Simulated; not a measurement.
Species: the oxygen ion O7+. Configuration: 1s1.

All-electron calculation, Dirac Kohn-Sham, LDA (Slater exchange, Perdew-Wang correlation), spin-unpolarised, spherical densities, finite nucleus; Fermi nuclear charge, rms radius 2.6991 fm. Program: a radial shooting solver on a logarithmic mesh with Libxc functionals.

Energy parts (eV):
part                     energy
total                  -852.365
kinetic                 852.100
electron-nucleus      -1723.450
Hartree                  67.143
exchange-correlation    -48.158

Orbitals (lengths in bohr, moments of r in powers of bohr):
orbital,occ.,eigenvalue (eV),<r^4>,<r^2>,<1/r>,small-component weight
1s1/2,1,-800.7065,0.005909,0.04838,7.917,8.32e-04

The highest occupied level is 1s1/2 at -800.71 eV. For comparison, the ionisation energy in NIST's Atomic Spectra Database is 871.41 eV (theoretical). In exact Kohn-Sham theory the highest level is minus the ionisation energy, but local and semilocal functionals leave it too shallow, through self-interaction and a potential that decays too fast; potentials with the right tail come closer. Summed over all electrons, <r^2> = 0.04838 bohr^2, which gives a Langevin (diamagnetic) susceptibility term of -0.0383 x 10^-6 cm^3/mol. The density falls to 0.001 e/bohr^3 at r = 0.76 bohr.

Beside tabulated values, note that spin-unpolarised runs miss the spin-polarisation part of the exchange energy of open shells.

Time and hardware: the calculation behind this needed 0.02 s (wall time) on one thread (processor not recorded).
